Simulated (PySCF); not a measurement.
Isomers of C6H8NOP, one GFN2-xTB conformer each. Single-point energies are computed at PBE0/pcSseg-1 (PySCF, gas phase, no added dispersion term), electronic only.

```
             SMILES  GFN2-xTB relative energy (kcal/mol)
     CO/C=P\n1cccc1                                 43.2
        COc1nccpc1C                                 32.8
      COc1cnc(C)cp1                                 37.0
      C#CCP(CO)CC#N                                102.4
C[P@@H](=O)c1ccccn1                                  0.0
      COc1cnc(C)pc1                                 39.1
   CC(=O)c1cn(C)cp1                                 26.1
```

Conformers: `[CH3:1][O:2]/[CH:3]=[P:4]\[n:5]1[cH:6][cH:7][cH:8][cH:9]1` with C1–O2–C3–P4 176°, C3–P4–N5–C6 19°; `[CH3:1][O:2][c:3]1[n:4][cH:5][cH:6][p:7][c:8]1[CH3:9]` with C1–O2–C3–N4 0°; `[CH3:1][O:2][c:3]1[cH:4][n:5][c:6]([CH3:7])[cH:8][p:9]1` with C1–O2–C3–C4 180°; `[CH:1]#[C:2][CH2:3][P:4]([CH2:5][OH:6])[CH2:7][C:8]#[N:9]` with C2–C3–P4–C5 166°, C3–P4–C5–O6 71°, P4–C5–O6–H 69°, C3–P4–C7–C8 167°; `[CH3:1][P@@H:2](=[O:3])[c:4]1[cH:5][cH:6][cH:7][cH:8][n:9]1` with C1–P2–C4–C5 -128°; `[CH3:1][O:2][c:3]1[cH:4][n:5][c:6]([CH3:7])[p:8][cH:9]1` with C1–O2–C3–C4 0°; `[CH3:1][C:2](=[O:3])[c:4]1[cH:5][n:6]([CH3:7])[cH:8][p:9]1` with C1–C2–C4–C5 180°.

What does PBE0/pcSseg-1 give for the same structures?

| SMILES | PBE0/pcSseg-1 E (Eh) | PBE0/pcSseg-1 (kcal/mol) | GFN2-xTB (kcal/mol) | point group |
| --- | --- | --- | --- | --- |
| C[P@@H](=O)c1ccccn1 | -704.18904 | 0.0 | 0.0 | C1 |
| CC(=O)c1cn(C)cp1 | -704.17664 | 7.8 | 26.1 | near Cs |
| COc1nccpc1C | -704.16240 | 16.7 | 32.8 | Cs |
| COc1cnc(C)cp1 | -704.14658 | 26.6 | 37.0 | Cs |
| COc1cnc(C)pc1 | -704.14380 | 28.4 | 39.1 | near Cs |
| CO/C=P\n1cccc1 | -704.11863 | 44.2 | 43.2 | C1 |
| C#CCP(CO)CC#N | -704.06780 | 76.1 | 102.4 | C1 |

Both levels put the same isomer lowest; measured from each level's own lowest isomer, the values differ by up to 26.3 kcal/mol (C#CCP(CO)CC#N: 102.4 against 76.1). As drawn, the lowest has an aromatic ring and a P=O bond, which the highest lacks; the highest has a C≡N group, a C≡C bond and an O–H bond, which the lowest lacks. Neighbours under 2.5 kcal/mol apart (COc1cnc(C)cp1 and COc1cnc(C)pc1) can change places with a better method, another conformer or zero-point energy.

Which frontier levels, dipoles and rotational constants go with these structures?

```json
{"SMILES": "C[P@@H](=O)c1ccccn1", "HOMO (eV, PBE0/pcSseg-1)": "-7.52", "LUMO (eV)": "-1.43", "dipole (D)": "3.93", "A, B, C (MHz)": "3158, 964.9, 786.8"}
{"SMILES": "CC(=O)c1cn(C)cp1", "HOMO (eV, PBE0/pcSseg-1)": "-6.78", "LUMO (eV)": "-1.18", "dipole (D)": "4.60", "A, B, C (MHz)": "2663, 1030, 749.6"}
{"SMILES": "COc1nccpc1C", "HOMO (eV, PBE0/pcSseg-1)": "-6.97", "LUMO (eV)": "-1.78", "dipole (D)": "0.88", "A, B, C (MHz)": "2295, 1275, 828.3"}
{"SMILES": "COc1cnc(C)cp1", "HOMO (eV, PBE0/pcSseg-1)": "-6.80", "LUMO (eV)": "-1.79", "dipole (D)": "1.86", "A, B, C (MHz)": "3516, 947.4, 753.3"}
{"SMILES": "COc1cnc(C)pc1", "HOMO (eV, PBE0/pcSseg-1)": "-6.78", "LUMO (eV)": "-1.76", "dipole (D)": "2.07", "A, B, C (MHz)": "3250, 919.0, 723.0"}
{"SMILES": "CO/C=P\\n1cccc1", "HOMO (eV, PBE0/pcSseg-1)": "-6.08", "LUMO (eV)": "-1.18", "dipole (D)": "3.58", "A, B, C (MHz)": "2965, 895.8, 698.1"}
{"SMILES": "C#CCP(CO)CC#N", "HOMO (eV, PBE0/pcSseg-1)": "-7.52", "LUMO (eV)": "-0.13", "dipole (D)": "2.88", "A, B, C (MHz)": "1547, 1041, 659.7"}
```

Cost: 7 timed runs behind this (PBE0/pcSseg-1 NMR shielding; inputs of 17 atoms) took 26 to 86 s of wall time each (median 33 s), on one thread of various Arm Neoverse processors (where recorded). Some hosts were shared with other jobs, which can slow a run.
